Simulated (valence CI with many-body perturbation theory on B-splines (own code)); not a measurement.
At LXXXI: what the settings do

Calculated by configuration interaction combined with many-body perturbation theory (CI+MBPT): three valence electrons over a frozen Dirac-Fock core [He], a basis of 6 s, 6 p, 5 d, 3 f, 1 g functions for each j, with the one-electron correlation potential Σ1 (screened to all orders), the two-electron term Σ2, the three-electron term Σ3, Breit, model QED; selected single and double excitations, second order for the rest, scaled by the run's own slope (own B-spline code, finite nucleus).

The last digits are not significant, and no measured levels were compared; by estimate large intervals hold to a few tenths of a per cent, small ones and those within an open d or f shell to about a per cent.

The reference run has the lowest level (2s^2 2p1/2) J=1/2 and an ionisation energy of 26077.4 eV. Its largest variational space holds 3186 state functions.

Levels are named by their leading jj configuration (3d3/2^4 stands for four electrons in 3d with j = 3/2), which in mixed levels can hold well under half, so a name can repeat and another be missing. Letters in brackets count levels of one name in rising energy.

Changed runs:
A. factor on the speed of light 1 → 100; QED terms on → off
B. three-electron term on → off; orbitals per symmetry with explicit Σ2 and valence Breit (the others get mean screening factors) 5 → 2
C. Davidson tolerance 2e-05 → 0.0003
D. size limit of the variational space 10000 → 100; second order for the rest on → off (bad on purpose)

Excitation energies of the reference run in × 10³ cm⁻¹, and shifts in cm⁻¹:

```tsv
Level	Reference	A	B	C	D
(2s 2p1/2^2) J=1/2	2815.5	-1701910	+1531	0	+1575
(2s^2 2p3/2) J=3/2	22494	-22492167	-246	0	+1.8
(2s 2p1/2 2p3/2) J=3/2 [a]	24494	-23380176	-331	0	-525
(2s 2p1/2 2p3/2) J=5/2	24841		-1047	0	-140
(2s 2p1/2 2p3/2) J=1/2	25576		+523	0	+2949
(2s 2p1/2 2p3/2) J=3/2 [b]	25584	-23560287	+509	0	+2834
(2p1/2^2 2p3/2) J=3/2	28475		+2483	0	+9388
(2s 2p3/2^2) J=5/2	47132		-800	0	-1834
(2s 2p3/2^2) J=1/2	48204		+1759	0	+3813
(2s 2p3/2^2) J=3/2	48208	-45494846	+439	0	+1958
(2p1/2 2p3/2^2) J=3/2	50473		+684	0	+5929
(2p1/2 2p3/2^2) J=5/2	50650	-46567459	+76	0	+1905
Ionisation energy (eV)	26077.4	-3252.8	-0.1	0	-0.7
```

A blank means that the level has no clear partner in that run.

No effect on these energies: C.

Cost: 5 timed runs behind this took 2.1 to 8.8 s of wall time each (median 4.9 s), on one thread of Arm Neoverse V1. The hosts were shared, so the times are rough.
